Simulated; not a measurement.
Saddle point of C₂H₁₀OSi, closed shell (C₂H₈OSi (C[SiH](C)O) + H₂ → C₂H₈Si (C[SiH2]C) + H₂O; bonds formed: Si1–H7, O2–H6; bonds broken: Si1–O2, H6–H7), PBE0-D4/def2-TZVP structure:

| atom | x (Å) | y (Å) | z (Å) |
| --- | --- | --- | --- |
| Si1 | -0.1548 | 0.2344 | -0.0737 |
| O2 | 0.6150 | 1.8634 | 0.5529 |
| C3 | -0.9560 | -1.0203 | 1.0667 |
| C4 | 0.5187 | -0.3551 | -1.7114 |
| H5 | -1.3586 | 1.0612 | -0.4726 |
| H6 | 1.2742 | 1.0767 | 0.9515 |
| H7 | 1.3852 | -0.0720 | 0.7456 |
| H8 | 0.0887 | 2.3914 | 1.1672 |
| H9 | -1.1324 | -0.5738 | 2.0503 |
| H10 | -1.9279 | -1.3265 | 0.6698 |
| H11 | -0.3234 | -1.8975 | 1.2123 |
| H12 | -0.3002 | -0.6299 | -2.3818 |
| H13 | 1.0800 | 0.4533 | -2.1883 |
| H14 | 1.1916 | -1.2055 | -1.5886 |

Energies are electronic, without zero-point energy. Barriers and step energies count from the start structure reached by relaxing down the imaginary mode; all methods use the PBE0-D4 structures, on which another method's saddle can fall below an end. Computed with an electronic-structure code (basis: def2-TZVPP, with def2-QZVPP for the basis limit); correlated methods freeze the cores. B3LYP uses VWN-RPA correlation. Extrapolation: Hartree–Fock as exp(−7.88 √X), correlation as X^−2.97.

| method | barrier (eV) | step energy (eV) |
| --- | --- | --- |
| SPW92 | 1.752 | 0.648 |
| PBE-D4 | 2.115 | 0.658 |
| BLYP-D4 | 2.368 | 0.751 |
| r2SCAN-D4 | 2.316 | 0.761 |
| B97M-V | ? | 0.725 |
| PBE0-D4 | 2.272 | 0.664 |
| B3LYP-D4 | 2.466 | 0.746 |
| r2SCAN0-D4 | 2.403 | 0.744 |
| BHLYP-D4 | 2.650 | 0.758 |
| CAM-B3LYP-D4 | 2.483 | 0.755 |
| wB97X-V | 2.462 | 0.721 |
| wB97M-V | 2.416 | 0.735 |
| B2PLYP | ? | 0.746 |
| PBE-QIDH | 2.428 | 0.710 |
| RPA on PBE | ? | 0.699 |
| HF | 3.123 | 0.735 |
| MP2 | 2.513 | 0.779 |
| CCSD | 2.604 | 0.706 |
| CCSD(T) | 2.516 | 0.715 |

Problem. Fill in the withheld barriers. (An estimate is asked for; the value comes from the calculation.)

Solution. The calculation gives: B97M-V 2.360; B2PLYP 2.523; RPA on PBE 2.513 eV. Each is the energy of the saddle less that of the start structure, by the same method.

For comparison, the barrier by CCSD(T) at an estimated basis limit (MP2 extrapolated from triple and quadruple zeta, plus CCSD(T) − MP2 in triple zeta) is 2.522 eV.

No T1 diagnostic of these runs exceeds 0.011.

For scale, one of the runs: CCSD(T)/def2-TZVPP, 275 basis functions, launched by `dft run in.yaml --threads 8 --pin off --events-out ev --progress --plain --max-ram 19148MiB`. Hardware: 8 CPU threads of an Intel Xeon 6975P-C, shared host. Wall time 24 s; peak host memory 8.4 GiB.
